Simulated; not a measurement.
H9Si4, charge +1, singlet, at a GFN2-xTB geometry (a state made from the parent by changing its charge); MP2/6-31G*.

Here is a job for the program.
Input:
```yaml
crystal:
  periodic: [false, false, false]
  atoms:
    - {symbol: Si, position_ang: [2.83461385, 1.25195353, 0.15657898]}
    - {symbol: Si, position_ang: [0.53900013, 1.02013921, -0.26201316]}
    - {symbol: Si, position_ang: [-0.49651089, -1.04956433, 0.29799464]}
    - {symbol: Si, position_ang: [-2.78636479, -1.18456901, -0.18558529]}
    - {symbol: H, position_ang: [3.97886366, 0.89278979, -0.69174894]}
    - {symbol: H, position_ang: [3.52868290, 1.70097586, 1.37080181]}
    - {symbol: H, position_ang: [0.06035323, 2.22265767, 0.45077226]}
    - {symbol: H, position_ang: [0.53083379, 1.40513357, -1.68862991]}
    - {symbol: H, position_ang: [0.39831523, -1.99542199, -0.39136990]}
    - {symbol: H, position_ang: [-0.09362012, -1.18085375, 1.70887554]}
    - {symbol: H, position_ang: [-3.46366779, -0.17295302, 0.62514616]}
    - {symbol: H, position_ang: [-2.94569849, -0.87637514, -1.60702807]}
    - {symbol: H, position_ang: [-3.26439882, -2.52738476, 0.12552856]}
basis:
  gaussian:
    orbitals: 6-31G*
total_charge: 1
magnetization: {spin_polarized: false}
correlation: {method: mp2}
```

It wrote (shortened):

```
Functional definition: HF
948 factors; integrals over basis functions are off by at most 8.9e-4 eV
mean field evaluation 1: about -31579.3910 eV, gradient 1.8e1 eV
mean field evaluation 2: about -31579.4629 eV, gradient 1.8e1 eV
mean field evaluation 4: about -31581.3973 eV, gradient 1.8e0 eV
mean field evaluation 8: about -31581.4208 eV, gradient 9.6e-2 eV
mean field -31581.42095790 eV, -1160.5958135468 hartree, gradient 2.9e-6 eV, S^2 0.000000; 0 other end points of the search recorded, 0 dependent functions left out
20 core orbitals not correlated
reference -31581.42095790 eV, -1160.5958135468 hartree; 12, 12 occupied and 62, 62 virtual orbitals, 948 factors
second order -8.15556300 eV of doubles, -0.00000000 eV of singles
Total energy: -31589.57652090 eV, -1160.8955249590 hartree
```
